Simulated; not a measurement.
Reactions of Cl$_{2}$H$_{4}$OSi$_{2}$, SMILES `O[Si]([SiH3])(Cl)Cl`.

Isolated molecules relaxed with PBE0-D4/def2-TZVP; ΔE leaves out vibrations. CBS: MP2 limit from def2 TZ/QZ plus the TZ coupled-cluster correction, frozen cores. This one scheme is used for every species. Functionals use def2-TZVPP. def2 core potentials past Kr. For Ga, Se, Sn outer-core shells are correlated without core-valence functions, which leaves a few kJ/mol of doubt a bond. Scalar relativity is left out up to krypton. Each species was taken in one conformer, which may not be the lowest. Close contacts that the SMILES don't draw, and that count in the energies: Ga···O 2.24 Å in `O[SiH2][CH2][GaH2]`.

| reaction | B2PLYP (kJ/mol) |
| --- | --- |
| `O[Si]([SiH3])(Cl)Cl` + `Cl[SiH]1C[Se]1` → `O[Si](Cl)(Cl)Cl` + `[SiH3][SiH]1C[Se]1` | -5 |
| `O[Si]([SiH3])(Cl)Cl` + `N=C=C(O)F` → `N=C=C(F)[SiH3]` + `O[Si](O)(Cl)Cl` | -196 |
| `O[Si]([SiH3])(Cl)Cl` + `C[SiH2][SnH2][CH3]` → `C[Si](O)([SiH3])Cl` + `[CH3][SnH2][SiH2]Cl` | 5 |
| `O[Si]([SiH3])(Cl)Cl` + `O[SiH2][GaH][OH]` → `O[Si](O)(Cl)Cl` + `O[SiH2][GaH][SiH3]` | -47 |
| `O[Si]([SiH3])(Cl)Cl` + `CO[SiH](N)N` → `CO[Si](O)([SiH3])Cl` + `N[SiH](N)Cl` | -10 |
| `O[Si]([SiH3])(Cl)Cl` + `OC(O)(O)F` → `OC(O)(F)O[SiH3]` + `O[SiH](Cl)Cl` | -92 |
| `O[Si]([SiH3])(Cl)Cl` + `O[SiH]([SiH3])CCl` → `O[Si]([SiH3])([SiH3])Cl` + `O[SiH](Cl)CCl` | -5 |
| `O[Si]([SiH3])(Cl)Cl` + `OC(S)S` → `OC(S)S[SiH3]` + `O[SiH](Cl)Cl` | -61 |
| `O[Si]([SiH3])(Cl)Cl` + `N[SiH](F)P` → `F[SiH]([SiH3])P` + `N[Si](O)(Cl)Cl` | 9 |
| `O[Si]([SiH3])(Cl)Cl` + `O[SiH2][CH2][GaH2]` → `O[SiH2][Si](O)(Cl)Cl` + `[SiH3][CH2][GaH2]` | 36 |

(1) Give the CCSD(T)/CBS values in the same order. (An estimate is asked.)

Largest T1 diagnostic: 0.015, for `N=C=C(F)[SiH3]`.

Answers

(1) The program gave: -7, -197, 5, -50, -10, -88, -6, -61, 7, 40 kJ/mol.

Wall times of runs on species here (6 to 14 atoms): PBE0-D4/def2-TZVPP single point (29 runs), 1.6 to 20 s each on 2 to 4 threads, plus one NVIDIA H100 GPU for 4 of the runs; PBE0-D4/def2-TZVP vibrational analysis (16 runs), 47 s to 3.6 min each on 2 to 4 threads, plus one NVIDIA H100 GPU for 3 of the runs. They ran on various AMD EPYC, Arm Neoverse and Intel Xeon processors (where recorded). Some hosts and some GPUs were shared, so the times are rough. The program was a development build.
